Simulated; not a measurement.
Reactions of CH8BFSi2 (`B[SiH2][SiH](C)F`).

Gas-phase electronic energies from the program, PBE0-D4/def2-TZVP geometries. CCSD(T)/CBS adds triple-zeta CCSD(T) − MP2 to the extrapolated MP2 energy (def2 sets, frozen cores). This one scheme is used for every species. Functionals use def2-TZVPP. One conformer a species, not always the lowest.

```tsv
reaction	PBE0-D4 (eV)	B2PLYP (eV)	CCSD(T)/CBS(def2) (eV)
`B[SiH2][SiH](C)F` + `FBOCF` → `B[SiH2]OBF` + `C[SiH](F)CF`	-1.05	-1.29	-1.28
`B[SiH2][SiH](C)F` + `O[SiH2]S[SiH3]` → `BO[SiH2]S[SiH3]` + `C[SiH](F)[SiH3]`	-1.45	-1.58	-1.53
`B[SiH2][SiH](C)F` + `COCS` → `B[SiH2]COC` + `C[SiH](F)S`	-0.76	-0.88	-0.88
`B[SiH2][SiH](C)F` + `N[SiH3]` → `B[SiH2]N[SiH3]` + `C[SiH2]F`	-0.36	-0.55	-0.53
`B[SiH2][SiH](C)F` + `N=CO` → `BN=CO` + `C[SiH](F)[SiH3]`	-1.25	-1.33	-1.21
`B[SiH2][SiH](C)F` + `[SiH3][SiH2]S` → `C[SiH](F)[SiH2]S` + `B[SiH2][SiH3]`	0.01	0.02	0.01
`B[SiH2][SiH](C)F` + `BCB(O)F` → `C[SiH](F)[SiH2]O` + `BCB(B)F`	0.90	0.79	0.81
`B[SiH2][SiH](C)F` + `CC(C)S` → `C[SiH](F)[SiH2]S` + `BC(C)C`	-1.05	-1.07	-1.06
`B[SiH2][SiH](C)F` + `C[SiH2][SiH2]S` → `BS[SiH2][SiH2]C` + `C[SiH](F)[SiH3]`	-1.09	-1.14	-1.12
```

Largest T1 diagnostic: 0.015, for `BN=CO`.

Wall-clock times of runs on species here: CCSD(T)/def2-TZVPP single point (25 runs), 1.9 s to 9.5 min each. They ran on 2 to 4 threads of various AMD EPYC, Arm Neoverse and Intel Xeon processors (where recorded), plus one NVIDIA H100 GPU for 2 of the runs. Some shared hosts and GPUs; development build.
